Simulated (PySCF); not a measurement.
## Finite-field polarisability of B⁻ (boron, charge -1)

[He] 2s2 2p2, high-spin 3P determinant. Calculation: PySCF 2.14, in dyall-av3z; no relativity, point nucleus. Frozen: 1s2. Energy changes in a uniform field (μhartree):

```csv
axis,F (au),HF,MP2,CCSD,CCSD(T)
x,0.0019,-96.677,-103.090,-104.819,-107.424
x,0.0038,-386.762,-412.405,-419.284,-429.690
y,0.0011,-92.631,-93.815,-109.049,-113.516
y,0.0022,-379.151,-373.464,-440.194,-456.448
```

By symmetry the remaining axis equals y.

(1) Derive α along x at CCSD(T) from the two fields.

(2) And the mean polarisability at each level?

The polarisability of an anion needs two sets of diffuse s and p functions; this basis lacks them, so these values show the method and not the converged property.

Results:

(1) With ΔE = −αF²/2 − γF⁴/24, α = −(16 ΔE(F) − ΔE(2F))/(6F²) = 59.52 bohr³.

(2) The components xx, yy, zz at CCSD(T) are 59.52, 187.3, 187.3, the third axis being equal by symmetry to one of the two computed. Means: HF 119.1, MP2 122.6, CCSD 139.2, CCSD(T) 144.7 bohr³.
